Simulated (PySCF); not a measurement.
# Bonding in `C[SiH2][C@H](OC1CC1)C(C)=O`

Compound: C7H14O2Si.
SMILES with atom numbers: `[CH3:1][SiH2:2][C@H:3]([O:4][CH:5]1[CH2:6][CH2:7]1)[C:8]([CH3:9])=[O:10]` (hydrogens: H11, H12, H13 on C1; H14, H15 on Si2; H16 on C3; H17 on C5; H18, H19 on C6; H20, H21 on C7; H22, H23, H24 on C9)

Geometry (GFN2-xTB, Å), atoms numbered from 1 in this order:
```
atom  x, y, z in Å
C1    -2.6512    1.4178   -1.6743
Si2   -1.2882    0.1101   -1.5483
C3    -0.2649    0.3668    0.0701
O4     0.6463   -0.7254    0.0358
C5     1.8872   -0.4388    0.5972
C6     2.9312    0.2446   -0.2408
C7     3.0584   -1.2143    0.0908
C8    -1.1698    0.3903    1.2545
C9    -1.3518   -0.9276    1.9603
O10   -1.7725    1.3945    1.5686
H11   -3.3910    1.1478   -2.4208
H12   -2.2457    2.3876   -1.9498
H13   -3.1608    1.5407   -0.7221
H14   -1.8164   -1.2562   -1.4853
H15   -0.3106    0.2084   -2.6380
H16    0.2655    1.3225   -0.0012
H17    1.8467   -0.1836    1.6555
H18    3.5968    0.9477    0.2355
H19    2.6639    0.5008   -1.2544
H20    3.8098   -1.5274    0.7985
H21    2.8635   -1.9234   -0.6977
H22   -1.6541   -1.6830    1.2386
H23   -0.4054   -1.2479    2.3909
H24   -2.0987   -0.8321    2.7440
```

Bond orders from the PBE0/pcSseg-1 density (PySCF). Isolated species at its GFN2-xTB geometry (one conformer only).

Where do the orders between heavy atoms depart from those drawn in the SMILES?

The largest departure is 0.204, at Si2–C3 (drawn single, 0.796). Drawn single, order below 0.88: Si2–C3 (0.796) and C3–O4 (0.867).

Set the Mayer orders of the bonds between heavy atoms beside their lengths.

| bond | drawn as | length (Å) | Mayer order |
| --- | --- | --- | --- |
| C1–Si2 | single | 1.893 | 0.966 |
| Si2–C3 | single | 1.932 | 0.796 |
| C3–O4 | single | 1.423 | 0.867 |
| O4–C5 | single | 1.392 | 0.924 |
| C5–C6 | single | 1.503 | 0.960 |
| C6–C7 | single | 1.502 | 0.972 |
| C3–C8 | single | 1.491 | 0.978 |
| C8–C9 | single | 1.506 | 1.006 |
| C8–O10 | double | 1.213 | 1.975 |
| C7–C5 | single | 1.493 | 0.982 |

By pair of heavy elements: C–Si: lowest Si2–C3 (0.796, 1.932 Å), highest C1–Si2 (0.966, 1.893 Å). C–O: lowest C3–O4 (0.867, 1.423 Å), highest C8–O10 (1.975, 1.213 Å). C–C: lowest C5–C6 (0.960, 1.503 Å), highest C8–C9 (1.006, 1.506 Å); in 3 of the 10 pairs the longer bond (by over 0.003 Å) has the higher order (by 0.02 or more).

And the bonds to hydrogen?

C–H: 0.92 to 0.96 (12 bonds); H–Si: 0.95 (2 bonds).

Sum the orders of all bonds at each heavy atom with more than one neighbour and set the sums beside the valence in the SMILES.

C1 3.825 (drawn 4), Si2 3.671 (drawn 4), C3 3.560 (drawn 4), O4 1.791 (drawn 2), C5 3.799 (drawn 4), C6 3.831 (drawn 4), C7 3.855 (drawn 4), C8 3.959 (drawn 4), C9 3.842 (drawn 4). Orders between atoms that aren't bonded are not in these sums.

For a closed shell the Mayer order of atoms A and B is Σ (PS)μν (PS)νμ over the basis functions μ on A and ν on B, with P the density and S the overlap matrix.

The PBE0/pcSseg-1 NMR shielding run behind this (24 atoms in its input) took 1.8 min on one thread of Arm Neoverse N1, with a peak memory of 1.1 GiB. The host was shared with other jobs, which can slow a run.
